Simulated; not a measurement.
Correlation energies from several functionals, in hartree. Species: Re [Xe] 4f14 5d5 6s2; Ti4+ [Ar]; Mc [Rn] 5f14 6d10 7s2 7p3. Method: non-relativistic Kohn-Sham, PBE, spin-polarised, spherical densities, point nucleus; computed with a radial shooting solver on a logarithmic mesh with Libxc functionals. Every spin shell is full or empty, so the densities are truly spherical. Functionals are evaluated on that one density, not self-consistently.

\begin{tabular}{lrrr}
functional & Re & Ti4+ & Mc \\ \hline
PW92 & -7.6678 & -1.5857 & -12.518 \\
VWN5 & -7.7000 & -1.5933 & -12.566 \\
PZ & -7.6677 & -1.5827 & -12.535 \\
PBE & -4.4751 & -0.76557 & -7.6186 \\
P86 & -5.0398 & -0.87775 & -8.5161 \\
SCAN & -4.5381 & -0.74924 & -7.6690 \\
r2SCAN & -4.5552 & -0.75694 & -7.6711 \\
B95 & -5.5422 & -0.93050 & -9.5406 \\
Tao-Mo & -4.3703 & -0.71181 & -7.4853 \\
\end{tabular}

Cost: 3 timed runs behind this took 0.18 to 0.55 s of wall time each, on one thread (processor not recorded).
